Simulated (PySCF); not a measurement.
Predicted microwave data (PBE0/pcSseg-1 in PySCF (dipole) on a GFN2-xTB geometry, gas phase) for one isomer of C7H4FNO:

| Property | Result |
| --- | --- |
| Rotational constants | A = 3605, B = 721.1, C = 600.9 MHz |
| Dipole components | \|μa\| = 1.07 D, \|μb\| = 1.76 D, \|μc\| = 0.00 D |
| Inertial defect | 0.00 u·Å² |
| κ | -0.92 |

Question: Which candidate fits, each taken in the one conformer that was computed?
A. `FC1=C2C=COC2=CN=C1`
B. `Fc1cccc2cnoc12`
C. `[O:1]=[C:2]=[N:3][c:4]1[cH:5][cH:6][cH:7][c:8]([F:9])[cH:10]1` with C2–N3–C4–C5 0°
D. `N#CC1=C[C@@H]2C=C(F)[C@H]1O2`

Answer: C. It is O=C=Nc1cccc(F)c1, a near-prolate asymmetric top, point group Cs. The candidates at the same level (rigid rotor, commonest isotopes):

```tsv
SMILES	A (MHz)	B (MHz)	C (MHz)	μa (D)	μb (D)	μc (D)	Δ (u·Å²)	point group	rotor
O=C=Nc1cccc(F)c1	3605	721.1	600.9	1.07	1.76	0.00	0.00	Cs	near-prolate asymmetric top
Fc1cncc2occc12	2300	1480	900.5	2.41	1.50	0.00	0.00	Cs	asymmetric top
N#CC1=C[C@@H]2C=C(F)[C@H]1O2	2204	1266	967.5	3.21	2.25	1.50	-106.12	C1	asymmetric top
Fc1cccc2cnoc12	2234	1518	903.8	1.32	3.75	0.00	0.00	Cs	asymmetric top
```

`N#CC1=C[C@@H]2C=C(F)[C@H]1O2` has B 76 % too high; `Fc1cccc2cnoc12` has B 110 % too high; `Fc1cncc2occc12` has B 105 % too high. In the right answer the mirror of this Cs structure is the ab plane, so μc vanishes by symmetry. No structure here is proved a minimum.

Run times: 4 timed runs behind this (PBE0/pcSseg-1 NMR shielding; inputs of 14 atoms) took 29 to 46 s of wall time each, on one thread of various Arm Neoverse and Intel Xeon processors (where recorded). Some hosts were shared with other jobs, which can slow a run.
